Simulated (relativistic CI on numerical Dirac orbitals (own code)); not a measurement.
## La XV: computed level list

Computed by Dirac-Coulomb-Breit CI, separate exchange-only KLI orbitals for each configuration, QED by a radiative potential, unscaled Slater integrals (own radial code, finite nucleus).

Configurations in the expansion (outside the closed core [Ar] 3d10): 4s²4p⁶4d⁷, 4s²4p⁵4d⁸, 4s²4p⁶4d⁶4f, 4s4p⁶4d⁸, 4s²4p⁶4d⁶5s, 4s²4p⁵4d⁷4f, 4s²4p⁶4d⁶5p, 4s²4p⁶4d⁵4f5s, 4s4p⁶4d⁷4f, 4s²4p⁶4d⁶5d, 4s²4p⁶4d⁵5s5p, 4s²4p⁵4d⁷5s, 4s²4p⁶4d⁶6s, 4s²4p⁶4d⁶5f, 4s²4p⁶4d⁶6p, 4s²4p⁶4d⁶7s, 4s4p⁶4d⁷5s, 4p⁶4d⁸4f, 4p⁶4d⁹, 4p⁵4d¹⁰, 4p⁵4d⁹4f, 4s²4p⁶4d⁵5s², 4s²4p⁶4d⁴4f5s², 4s²4p⁵4d⁵4f5s², 4s²4p⁶4d⁴5s²5p, 4p⁶4d⁸5s, 4p⁵4d⁹5s, 4p⁵4d⁸4f5s. Double excitations out of closed p, d and f shells are left out; levels of such configurations are missing from the list, as are those of other unlisted configurations, and high levels can miss mixing partners.

The lowest level is 4s²4p⁶4d⁷ ⁴F9/2, with 84 % of that term; Hund's rules for 4s²4p⁶4d⁷ give ⁴F with J = 9/2, in agreement.

```
No.  Configuration  Term     J   E (eV)   %  Next component (%)  Landé g
  1      4s²4p⁶4d⁷    ⁴F   9/2    0.000  84               14 ²G    1.297
  2      4s²4p⁶4d⁷    ⁴F   7/2    2.611  95                4 ²G    1.224
  3      4s²4p⁶4d⁷    ²P   3/2    3.215  34               28 ⁴F    1.006
  4      4s²4p⁶4d⁷    ⁴F   5/2    3.298  70               20 ²D    1.095
  5      4s²4p⁶4d⁷    ⁴F   3/2    4.747  47               32 ⁴P    0.994
  6      4s²4p⁶4d⁷    ²G   9/2    5.227  57               28 ²H    1.082
  7      4s²4p⁶4d⁷    ⁴P   5/2    5.297  83               13 ⁴F    1.513
  8      4s²4p⁶4d⁷    ⁴P   1/2    6.249  64               35 ²P    1.963
  9      4s²4p⁶4d⁷    ²H  11/2    6.822  99    1 4s²4p⁵4d⁷4f ²H    1.090
 10      4s²4p⁶4d⁷    ²G   7/2    7.275  86               11 ²F    0.924
 11      4s²4p⁶4d⁷    ⁴P   3/2    8.431  44               20 ²P    1.263
 12      4s²4p⁶4d⁷    ²D   5/2    8.761  75               15 ⁴F    1.198
 13      4s²4p⁶4d⁷    ²H   9/2    9.670  69               28 ²G    0.971
 14      4s²4p⁶4d⁷    ²P   1/2    9.731  64               35 ⁴P    1.370
 15      4s²4p⁶4d⁷    ²F   5/2   10.234  89                9 ²D    0.891
 16      4s²4p⁶4d⁷    ²F   7/2   11.888  88                9 ²G    1.119
 17      4s²4p⁶4d⁷    ²D   3/2   11.981  59               27 ²P    0.987
 18      4s²4p⁶4d⁷    ²D   3/2   16.951  94                2 ⁴F    0.810
 19      4s²4p⁶4d⁷    ²D   5/2   17.814  90                7 ²F    1.183
 20     4p⁵4d⁸(3F)   ⁴G°  11/2   97.248  93   5 4s²4p⁶4d⁶4f ⁴G°    1.269
 21     4p⁵4d⁸(3F)   ⁴F°   9/2   98.255  55  18 4s²4p⁶4d⁶4f ⁴F°    1.278
 22     4p⁵4d⁸(3F)   ²D°   5/2   98.657  55              17 ²F°    1.156
 23     4p⁵4d⁸(3P)   ²S°   1/2   99.249  39              23 ²P°    1.489
 24     4p⁵4d⁸(3P)   ⁴D°   7/2   99.648  33              22 ⁴F°    1.288
 25     4p⁵4d⁸(3F)   ²F°   7/2   99.819  53              21 ⁴D°    1.214
 26     4p⁵4d⁸(3F)   ⁴D°   3/2  101.211  23              18 ²P°    1.343
 27     4p⁵4d⁸(3F)   ⁴G°   9/2  101.642  49              34 ²G°    1.135
 28     4p⁵4d⁸(3F)   ⁴D°   5/2  101.678  39              26 ⁴F°    1.232
 29     4p⁵4d⁸(3P)   ⁴D°   7/2  101.780  41              28 ⁴F°    1.304
 30     4p⁵4d⁸(3F)   ⁴D°   1/2  102.086  29              20 ²S°    0.883
```

Energies count from the lowest computed level; ° marks odd parity. Percentages are summed over parent terms; the parents shown are those of the largest component, closed shells are left out there.

The mean weight of the leading LS term, summed over parents, in these 30 levels is 63 %, and that of the leading jj configuration (from the same eigenvectors) 71 %.

At this charge energies of transitions that change n are usually good to better than 1 %, and those within a shell (Δn = 0) to a few per cent. Terms inside the open d or f shell come out 10 to 20 % too wide with unscaled integrals. Levels and lines within the n = 5 or 6 shells can be off by up to 10 % or somewhat more, and those that change n by about 2 %, since core polarisation is missing.

LS names give the leading component of a level, which can be under half, so a name can repeat, a term be missing and a line seem to break the LS rules.

Timing: the calculation behind this took 11 s (wall time) on one thread of Arm Neoverse V2. The host was shared with other jobs, which can slow a run.
